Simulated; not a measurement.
A nudged elastic band was laid between two geometries of B₂ClH₄NO (9 atoms, charge 0, multiplicity 1).

All numbers below come from RKS B3LYP-D4/cc-pVDZ.

```json
{
  "movable images": "5",
  "climbing image": "yes",
  "spring": "5.0 eV/Å²",
  "optimiser": "quadratic models (default)",
  "start path": "through a guess of the saddle point",
  "force threshold": "0.05 eV/Å",
  "iteration limit": "60",
  "end points": "relaxed"
}
```

Image 0:

```xyz
9
Properties=species:S:1:pos:R:3
B 0.247 1.791 -0.599
O 0.471 0.612 0.043
B -0.165 -0.615 -0.026
N 0.094 -1.565 0.957
Cl -1.294 -1.017 -1.363
H -0.684 1.919 -1.355
H 1.021 2.686 -0.361
H 0.728 -1.373 1.724
H -0.329 -2.483 0.964
```

Image 6:

```xyz
9
Properties=species:S:1:pos:R:3
B 0.203 1.807 -0.574
O 0.224 0.698 0.215
B -0.175 -0.608 -0.012
N 0.079 -1.566 0.964
Cl -1.019 -1.094 -1.521
H 0.610 2.827 -0.074
H -0.198 1.755 -1.709
H 0.551 -1.328 1.828
H -0.186 -2.537 0.867
```

**Question.** Which bonds break or form, and what moves?

**Answer.** No bond is made or broken. The height of N4 over the plane of its neighbours goes from 0.00 to 0.00 Å. The two ends are copies of one structure, up to a mirror image or an exchange of like atoms.

**Question.** Give the energies along the band, and the barrier.

**Answer.** The run converged. The highest image is number 4 of 0 to 6, 0.135 eV above the ends, which have the same energy within 2 meV. A vibrational analysis at the climbing image gives one clearly imaginary mode, 153i cm⁻¹: a first-order saddle point.

```tsv
image	path coordinate (Å)	energy (eV)	height of N4 over the plane of its neighbours (Å)
0	0.00	0.000	0.00
1	0.54	0.004	0.00
2	1.09	0.022	0.00
3	1.63	0.077	-0.03
4	2.18	0.135	0.00
5	3.36	0.018	0.01
6	4.54	0.000	0.00
```

**Question.** What is the geometry of the highest image?

**Answer.** 
```xyz
9
Properties=species:S:1:pos:R:3
B 0.234 1.880 -0.513
O 0.074 0.580 -0.219
B -0.283 -0.725 -0.139
N 0.144 -1.544 0.909
Cl -1.330 -1.410 -1.430
H -0.561 2.682 -0.081
H 1.189 2.210 -1.176
H 0.734 -1.201 1.656
H -0.113 -2.519 0.975
```

**Question.** What are the harmonic wavenumbers there?

**Answer.** 153i, 60, 184, 309, 379, 387, 516, 556, 601, 842, 990, 1056, 1120, 1258, 1359, 1541, 1610, 2549, 2633, 3601, 3714 cm⁻¹.

The band took 23 iterations and about 5 core-minutes.

The run took 4.9 min on 1 thread of Intel(R) Xeon(R) 6975P-C (Granite Rapids), with other jobs on the host, peak memory 0.27 GiB.
